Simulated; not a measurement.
`[CH3][Al]([CH3])[SeH]` + `[OH][Ti-]1([F])([F])[O]C=CC=[O+]1` → `[CH3][Al-]1([CH3])[O]C=CC=[O+]1` + `[OH][Ti]([F])([F])[SeH]`  (redistribution)

Computed with an electronic-structure code on PBE0-D4/def2-TZVP structures; ΔE is electronic, products minus reactants. CBS: MP2 limit from def2 TZ/QZ plus the TZ coupled-cluster correction, frozen cores. DFT in def2-TZVPP. B3LYP here is the variant with VWN-RPA as its local correlation; programs differ in this. For Se, Ti outer-core shells are correlated without core-valence functions, which leaves a few kJ/mol of doubt a bond. Scalar relativity is left out up to krypton. Each species was taken in one conformer, which may not be the lowest.

`[CH3][Al]([CH3])[SeH]`:

Cartesian coordinates in Å:
```
C 0.099 1.051 1.334
Al 0.213 -0.017 -0.293
C -1.009 -1.472 -0.725
Se 1.877 0.427 -1.862
H 0.986 1.664 1.506
H -0.763 1.725 1.284
H -0.050 0.415 2.212
H -0.827 -1.899 -1.714
H -0.922 -2.281 0.009
H -2.050 -1.132 -0.691
H 2.445 1.518 -1.060
```

`[OH][Ti-]1([F])([F])[O]C=CC=[O+]1`:

Z-matrix (Å, degrees):
```
Ti
C 1 3.004
F 1 1.772 2 104.3
O 1 1.973 2 17.6 3 1.3
F 1 1.761 2 122.7 3 109.1
C 1 3.048 2 46.7 3 178.2
O 1 1.786 2 112.9 3 -105.7
O 1 2.048 2 64.1 3 176.8
H 1 2.437 2 121.4 3 -85.9
C 2 1.378 1 97.9 3 -179.4
H 2 1.095 1 143.0 3 1.7
H 6 1.097 1 145.6 2 179.3
H 10 1.080 2 120.0 1 -178.8
```

`[CH3][Al-]1([CH3])[O]C=CC=[O+]1`:

Z-matrix (Å, degrees):
```
C
Al 1 1.953
H 1 1.095 2 111.6
H 1 1.095 2 111.6 3 119.3
H 1 1.095 2 112.3 3 -120.3
O 2 1.861 1 108.9 3 170.8
C 2 1.953 1 123.4 3 -59.9
O 2 1.861 1 108.9 3 69.5
C 6 1.263 2 126.3 1 -112.0
H 7 1.095 2 111.6 1 -60.0
H 7 1.095 2 112.3 1 179.7
H 7 1.095 2 111.7 1 59.4
C 8 1.263 2 126.3 1 112.0
C 9 1.391 6 125.9 2 0.3
H 9 1.095 6 115.8 2 -179.8
H 13 1.095 8 115.8 2 179.8
H 14 1.081 9 119.2 6 180.0
```

`[OH][Ti]([F])([F])[SeH]`:

Z-matrix (Å, degrees):
```
Ti
F 1 1.753
F 1 1.751 2 109.0
O 1 1.758 2 111.7 3 125.1
Se 1 2.422 2 110.4 3 -120.0
H 4 0.958 1 141.5 2 -142.5
H 5 1.473 1 89.5 2 62.4
```

Question: Is it downhill or uphill in electronic energy at CCSD(T)/CBS, and by how much? (Best estimate.)

Answer: the program gave: Downhill: ΔE = -55.0 kJ/mol.

Question: What do these levels give: PBE-D4, r2SCAN-D4, PBE0-D4, B3LYP-D4, B2PLYP, PBE, B3LYP, HF/def2-TZVPP, SCS-MP2/def2-TZVPP, CCSD(T)/def2-TZVPP, HF/CBS(def2), CCSD/CBS(def2)? (An estimate is asked.)

Answer: The calculation gave: PBE-D4 -62.0, r2SCAN-D4 -64.3, PBE0-D4 -63.4, B3LYP-D4 -67.7, B2PLYP -69.6, PBE -61.3, B3LYP -66.9, HF/def2-TZVPP -52.6, SCS-MP2/def2-TZVPP -67.9, CCSD(T)/def2-TZVPP -58.5, HF/CBS(def2) -55.3, CCSD/CBS(def2) -52.2 kJ/mol.

Largest T1 diagnostic among the species: 0.023, so the coupled-cluster value is less sure than usual.

In def2-TZVPP, CCSD(T) changes the Hartree–Fock value by −5.9 kJ/mol (the triples alone add −2.8 kJ/mol) and MP2 changes it by −17.5 kJ/mol.

Wall times of runs on species here (7 to 17 atoms): PBE-D4/def2-TZVPP single point (4 runs), 2.4 to 5.5 s each on 2 to 4 threads, plus one NVIDIA H100 GPU for 2 of the runs; PBE0-D4/def2-TZVPP single point (4 runs), 2.8 to 8 s each on 2 to 4 threads, plus one NVIDIA H100 GPU for 2 of the runs; B3LYP-D4/def2-TZVPP single point (4 runs), 4.8 to 8.5 s each on 2 to 4 threads, plus one NVIDIA H100 GPU for 2 of the runs; CCSD(T)/def2-TZVPP single point (4 runs), 3.8 s to 3.2 min each on 2 to 4 threads, plus one NVIDIA H100 GPU for 3 of the runs; PBE0-D4/def2-TZVP relaxation (4 runs), 10 s to 2.2 min each on 2 to 4 threads, plus one NVIDIA H100 GPU for 3 of the runs; PBE0-D4/def2-TZVP vibrational analysis (2 runs), 1.7 to 2.9 min each on 4 threads, plus one NVIDIA H100 GPU for one of the runs. The processor was AMD EPYC 7R13 (where recorded). Some hosts and some GPUs were shared with other jobs. The program was a development build.
